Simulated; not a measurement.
Ideal-gas functions of BF3H3P, SMILES `[BH3-][P+](F)(F)F` at 500 K and 1 bar, from a frequency run at PBE0-D4/def2-TZVP.

Molar mass 101.8 g/mol, point group C3v (symmetry number 3), electronic degeneracy 1, moments of inertia 110.449, 132.224, 132.224 u Å². Harmonic wavenumbers (cm⁻¹, unscaled): 175, 175, 188, 362, 362, 444, 637, 685, 685, 935, 959, 959, 1076, 1116, 1116, 2473, 2571, 2571.

Use S(trans) = R[1.5 ln M + 2.5 ln T − 1.1517]; rotational temperatures θ = 24.2544 K / I; S(rot) = R[ln(√π/σ · √(T³/θAθBθC)) + 1.5]; for each mode x = 1.438777 ν̃/T, S = R[x/(eˣ − 1) − ln(1 − e⁻ˣ)] and H = RT x/(eˣ − 1); 1 cm⁻¹ = 0.0119627 kJ/mol; R = 8.31446 J/(mol·K).

Problem. By hand: the entropy, in J/(mol·K).

Solution. Translation 177.3. Rotation: θ = 0.2196, 0.1834, 0.1834 K, giving 106.0. Vibration, mode by mode: 14.11, 14.11, 13.52, 8.34, 8.34, 6.82, 4.35, 3.90, 3.90, 2.21, 2.09, 2.09, 1.60, 1.46, 1.46, 0.05, 0.04, 0.04, in all 88.5. Electronic 0.0. Sum 371.8 J/(mol·K).

Problem. By hand: H − E and G − E in kJ/mol, counted from the electronic energy.

Solution. Zero-point energy ½ × 17489 × 0.0119627 = 104.6; thermal vibration 24.6; translation, rotation and pV give 4 RT = 16.6. H − E = 145.8 kJ/mol, and G − E = 145.8 − 500 × 371.8/1000 = -40.1 kJ/mol.

Vibration gives 24 % of the entropy.

Wall-clock times of runs on this molecule (8 atoms): PBE0-D4/def2-TZVP relaxation, 12 s; PBE0-D4/def2-TZVP vibrational analysis, 59 s. They ran on 4 threads of Arm Neoverse V2. The hosts were shared with other jobs. The program was a development build.
